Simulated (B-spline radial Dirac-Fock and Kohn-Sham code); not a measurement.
Compton profile of Cf⁸⁸⁺

System: californium as Cf⁸⁸⁺ in the configuration [He] 2s2 2p6.

Level of theory: the impulse approximation on Dirac-Fock orbitals of the configuration average with a finite nucleus; a radial B-spline solver. pz is in atomic units of momentum; subshell profiles are per electron, for a selection of subshells; open shells are spread over both j values by their weights.

| pz | J total | J 1s1/2 | J 2s1/2 | J 2p3/2 |
| --- | --- | --- | --- | --- |
| 10 | 0.1274 | 0.00654 | 0.0188 | 0.0136 |
| 15 | 0.1143 | 0.00636 | 0.0141 | 0.0129 |
| 20 | 0.09828 | 0.00612 | 0.00959 | 0.0116 |
| 30 | 0.06575 | 0.00550 | 0.00350 | 0.00796 |
| 40 | 0.04131 | 0.00479 | 0.00117 | 0.00462 |
| 60 | 0.01731 | 0.00338 | 0.000576 | 0.00128 |
| 100 | 0.004898 | 0.00149 | 0.000385 | 0.000114 |

Q: What is the peak value J(0), and which subshell contributes most to it?

A: J(0) = 0.1387. The 2p3/2 subshell gives the largest part, 40 %.

Mean momentum ⟨p⟩ by subshell (a.u.): 1s1/2 127, 2s1/2 45.6, 2p1/2 58.6, 2p3/2 45.4.

Values without a named source are computed, but for edge energies of neutral atoms, which are taken from tables.
